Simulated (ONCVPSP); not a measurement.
## Before and after: ONCV potential for Fr (Z = 87)

| Item | Value |
| --- | --- |
| Element | francium (Fr) |
| Generator | ONCVPSP 4.0.1 |
| Type | optimised norm-conserving Vanderbilt (ONCV) |
| Functional | PW91 |
| Relativity | scalar-relativistic |
| Frozen core | [Xe] 4f14 5d10 |
| Valence charge | 9 |
| Reference configuration | 6s2 6p6 7s0.5 7p0.5 |
| Partial waves | 6s+7s: rc 3.30 bohr, ncon 3, nbas 7, qcut 4.2 1/bohr, 2 projectors; 6p+7p: rc 3.90 bohr, ncon 4, nbas 7, qcut 2.9 1/bohr, 2 projectors; d scattering state at 0.24 Ha: rc 3.70 bohr, ncon 3, nbas 7, qcut 2.2 1/bohr, 3 projectors, debl 2.9 Ha |
| Local potential | polynomial inside 2.55 bohr (lpopt 5, dvloc0 6 Ha) |
| Core correction | none |

In the d channel the program set the typed energies aside and used 0.050, 2.950, 5.850 Ha.

All-electron outer shells of the reference configuration (PW91, scalar-relativistic, ld1.x):

| shell | level (eV) | outermost node (bohr) | outermost maximum (bohr) |
| --- | --- | --- | --- |
| 5d | -58.44 | 0.47 | 0.90 |
| 6s | -29.30 | 0.88 | 1.58 |
| 6p | -13.01 | 1.01 | 1.93 |
| 7s | -2.58 | 2.11 | 4.47 |
| 7p | -0.98 | 2.79 | 7.09 |

Change: p: rc 4.86.

Cutoffs: the cutoffs (Ha) at which the residual kinetic energy of the hardest occupied pseudo-wave falls to 1 and 0.1 mHa per electron; they do not see the model core or the augmentation charge, which bear on the density cutoff. Errors are all-electron minus pseudo energies relative to the spin-unpolarised reference configuration.

**Question.** Predict the effect on cutoff, ghosts and configuration errors.

**Answer.** The potential gets neither clearly harder nor softer (4.3 Ha and 5.8 Ha → 4.3 Ha and 5.8 Ha); both files keep a bound ghost (d); of the 4 tests that both files solve, the error grows in 2 and shrinks in 0 by more than 15 % and 0.3 meV (median size 0.2 → 3.8 meV).

| quantity | base | changed |
| --- | --- | --- |
| cutoff, loose | 4.3 Ha | 4.3 Ha |
| cutoff, tight | 5.8 Ha | 5.8 Ha |
| loose cutoff by channel | s 4.3 Ha, p 3.1 Ha | s 4.3 Ha, p 2.7 Ha |
| bound ghosts | d | d |
| GHOST(+) flags under 300 eV | d at 163.1 eV | d at 163.1 eV |
| error for 6s2 6p6 7s1 7p0, meV [ΔE -0.79 eV] | -0.1 | -1.3 |
| error for 6s2 6p6 7s0 7p0, meV [ΔE 3.27 eV] | -0.2 | -6.2 |
| error for 6s2 6p6 7s0.5 7p0, meV [ΔE 0.74 eV] | -0.2 | -0.3 |
| error for 6s1 6p6 7s1 7p0, meV [ΔE 32.59 eV] | -176 | -201 |
| s: phases at 3.34 bohr within 0.05 rad from the reference energy up to (Ha; the scan ends near 5) | 2.1 | 2.1 |
| d: phases at 3.75 bohr within 0.05 rad from the reference energy up to (Ha; the scan ends near 5) | 0.2 | 0.2 |

Base: The cutoffs count occupied waves only; projector 3 of the d channel, the hardest unoccupied one, needs 62 Ha at the loose tolerance. Changed file: The cutoffs count occupied waves only; projector 3 of the d channel, the hardest unoccupied one, needs 62 Ha at the loose tolerance. A true bound ghost makes a file unfit for plane-wave use even where its test errors are small: the radial tests pick states by their node count and pass the ghost by.

Of two timed runs behind this, the shorter took 8 s of wall time and the longer 8.3 s, on one thread (processor not recorded).
